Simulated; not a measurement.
An input meant for `c1cc2sc(-c3cc4sc(-c5cc6sc(-c7cc8sc(-c9cc%10sccc%10s9)cc8s7)cc6s5)cc4s3)cc2s1` (charge 0, singlet; scaled by 1.12).

```yaml
crystal:
  periodic: [false, false, false]
  atoms:
    - {symbol: C, position_ang: [15.971483, -0.506802, -2.182278]}
    - {symbol: C, position_ang: [15.166984, -1.196155, -1.062151]}
    - {symbol: C, position_ang: [13.614951, -0.881106, -1.203904]}
    - {symbol: S, position_ang: [12.015105, -1.364168, -0.215798]}
    - {symbol: C, position_ang: [10.874668, -0.344660, -1.464830]}
    - {symbol: C, position_ang: [9.276730, -0.286258, -1.248687]}
    - {symbol: C, position_ang: [8.273809, 0.755408, -1.829142]}
    - {symbol: C, position_ang: [6.788928, 0.440772, -1.390397]}
    - {symbol: S, position_ang: [5.058677, 1.270977, -1.700683]}
    - {symbol: C, position_ang: [4.151659, -0.088905, -0.588660]}
    - {symbol: C, position_ang: [2.558721, -0.023241, -0.381607]}
    - {symbol: C, position_ang: [1.547694, 1.021019, -0.945009]}
    - {symbol: C, position_ang: [0.067939, 0.703308, -0.494569]}
    - {symbol: S, position_ang: [-1.666567, 1.522759, -0.798874]}
    - {symbol: C, position_ang: [-2.564018, 0.156233, 0.308942]}
    - {symbol: C, position_ang: [-4.158481, 0.194507, 0.530299]}
    - {symbol: C, position_ang: [-5.053211, -0.903304, 1.184356]}
    - {symbol: C, position_ang: [-6.571515, -0.473612, 1.218211]}
    - {symbol: S, position_ang: [-8.217359, -1.293255, 1.848923]}
    - {symbol: C, position_ang: [-9.276371, 0.270709, 1.269631]}
    - {symbol: C, position_ang: [-10.870265, 0.287962, 1.501923]}
    - {symbol: C, position_ang: [-11.764836, -0.805450, 2.153224]}
    - {symbol: C, position_ang: [-13.288702, -0.374250, 2.181581]}
    - {symbol: S, position_ang: [-14.938979, -1.181563, 2.814891]}
    - {symbol: C, position_ang: [-15.966525, 0.369331, 2.240207]}
    - {symbol: C, position_ang: [-15.102818, 1.467953, 1.588843]}
    - {symbol: C, position_ang: [-13.572133, 1.039988, 1.557177]}
    - {symbol: S, position_ang: [-11.926509, 1.853625, 0.923328]}
    - {symbol: C, position_ang: [-8.382529, 1.366814, 0.617552]}
    - {symbol: C, position_ang: [-6.861273, 0.941834, 0.592553]}
    - {symbol: S, position_ang: [-5.217055, 1.762277, -0.034910]}
    - {symbol: C, position_ang: [-1.551390, -0.886637, 0.875463]}
    - {symbol: C, position_ang: [-0.074875, -0.574574, 0.415080]}
    - {symbol: S, position_ang: [1.658593, -1.399936, 0.715204]}
    - {symbol: C, position_ang: [5.157952, -1.129657, -0.010710]}
    - {symbol: C, position_ang: [6.639001, -0.825807, -0.466519]}
    - {symbol: S, position_ang: [8.366135, -1.658801, -0.159648]}
    - {symbol: C, position_ang: [11.709138, 0.345199, -2.582317]}
    - {symbol: C, position_ang: [13.256059, 0.043243, -2.424662]}
    - {symbol: S, position_ang: [14.862426, 0.522958, -3.409203]}
    - {symbol: H, position_ang: [17.178750, -0.544952, -2.361304]}
    - {symbol: H, position_ang: [15.674698, -1.889047, -0.192890]}
    - {symbol: H, position_ang: [8.624074, 1.707838, -2.509875]}
    - {symbol: H, position_ang: [1.884852, 1.962271, -1.648909]}
    - {symbol: H, position_ang: [-4.612687, -1.966565, 1.593237]}
    - {symbol: H, position_ang: [-11.321915, -1.860387, 2.583769]}
    - {symbol: H, position_ang: [-17.174402, 0.382293, 2.418878]}
    - {symbol: H, position_ang: [-15.556293, 2.518873, 1.161777]}
    - {symbol: H, position_ang: [-8.828390, 2.419838, 0.185442]}
    - {symbol: H, position_ang: [-1.882159, -1.812421, 1.600352]}
    - {symbol: H, position_ang: [4.817328, -2.059741, 0.706853]}
    - {symbol: H, position_ang: [11.204868, 1.003276, -3.480159]}
basis:
  gaussian: {orbitals: cc-pVDZ, fitting: {mean_field: def2-universal-jkfit}}
magnetization: {spin_polarized: true, initial_magnetization: 3}
hamiltonian: {xc: {name: SVWN5}}
output: {forces: true}
```

```sh
$ dft run in.yaml --threads 2 --pin off --events-out ev --progress --plain --max-ram 32768MiB --backend cuda --devices 0, --max-vram 18GiB
```

(1) Predict how the program answers.

Answers

(1) The program refused the input. The number of unpaired electrons doesn't fit the electron count.
```
Error: a molecule whose nuclei and cores have a total charge of 352 cannot have a net charge of 0 together with 3 unpaired electrons
```

Cost: the run behind this (52 atoms in its input) lasted 0.1 s of wall time on one NVIDIA H100 GPU, with 2 threads of AMD EPYC 7R13. The host and GPU were shared, and the program was a development build.
